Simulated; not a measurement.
Neutral neptunium, 93 electrons, occupied as [Rn] 5f4 6d1 7s2.

All-electron calculation, scalar-relativistic Kohn-Sham, PW91, spin-polarised, spherical densities, finite nucleus; open shells are filled with parallel spins first (spin-orbit coupling, left out, can overturn this in heavy ions); Fermi nuclear charge, rms radius 5.7436 fm. Program: a radial shooting solver on a logarithmic mesh with Libxc functionals.

Energy parts (eV):
total: -782346.11
kinetic: 922960.32
electron-nucleus: -1982867.77
Hartree: 290712.90
exchange-correlation: -13151.56

Orbitals (lengths in bohr, moments of r in powers of bohr; r(90%) holds 90 % of the orbital's charge):
| orbital | occ. | eigenvalue (eV) | r(90%) |
|---|---|---|---|
| 1s up | 1 | -119032.8 | 0.0249 |
| 1s down | 1 | -119032.8 | 0.0249 |
| 2s up | 1 | -22352.24 | 0.0882 |
| 2s down | 1 | -22352.22 | 0.0882 |
| 2p up | 3 | -18514.69 | 0.0862 |
| 2p down | 3 | -18514.67 | 0.0862 |
| 3s up | 1 | -5665.076 | 0.214 |
| 3s down | 1 | -5664.700 | 0.214 |
| 3p up | 3 | -4602.000 | 0.224 |
| 3p down | 3 | -4601.609 | 0.224 |
| 3d up | 5 | -3691.382 | 0.211 |
| 3d down | 5 | -3691.073 | 0.211 |
| 4s up | 1 | -1453.693 | 0.450 |
| 4s down | 1 | -1453.437 | 0.450 |
| 4p up | 3 | -1106.334 | 0.490 |
| 4p down | 3 | -1106.119 | 0.490 |
| 4d up | 5 | -760.9262 | 0.520 |
| 4d down | 5 | -760.6903 | 0.520 |
| 4f up | 7 | -396.8089 | 0.538 |
| 4f down | 7 | -396.4390 | 0.537 |
| 5s up | 1 | -325.7957 | 0.922 |
| 5s down | 1 | -324.5193 | 0.920 |
| 5p up | 3 | -217.9234 | 1.05 |
| 5p down | 3 | -216.2322 | 1.04 |
| 5d up | 5 | -105.4029 | 1.25 |
| 5d down | 5 | -103.2821 | 1.25 |
| 5f up | 4 | -5.1354 | 2.27 |
| 5f down | 0 | -2.8543 | 2.38 |
| 6s up | 1 | -50.7475 | 2.04 |
| 6s down | 1 | -48.3917 | 2.05 |
| 6p up | 3 | -24.7565 | 2.56 |
| 6p down | 3 | -22.7700 | 2.60 |
| 6d up | 1 | -2.6996 | 4.97 |
| 6d down | 0 | -1.6622 | 5.69 |
| 7s up | 1 | -4.5956 | 5.75 |
| 7s down | 1 | -3.9014 | 6.07 |

The highest occupied level is 6d up at -2.700 eV. The configuration is held as typed, so some empty levels lie below it. The electron density at the nucleus is 7.467e+06 e/bohr^3 (large components only). For comparison, the ionisation energy in NIST's Atomic Spectra Database is 6.266 eV (measured). In exact Kohn-Sham theory the highest level is minus the ionisation energy, but local and semilocal functionals leave it too shallow, through self-interaction and a potential that decays too fast; potentials with the right tail come closer. Summed over all electrons, <r^2> = 102.4 bohr^2, which gives a Langevin (diamagnetic) susceptibility term of -81.1 x 10^-6 cm^3/mol. The density falls to 0.001 e/bohr^3 at r = 5.30 bohr. The spin density at the nucleus is 0.96 e/bohr^3 (1s 0.07, 2s -1.40, 3s -8.78, 4s 8.70, 5s -39.17, 6s 20.26, 7s 21.26). Spin moment in Bohr magnetons: 5.

Cost: the calculation behind this took 0.27 s on one thread (processor not recorded).
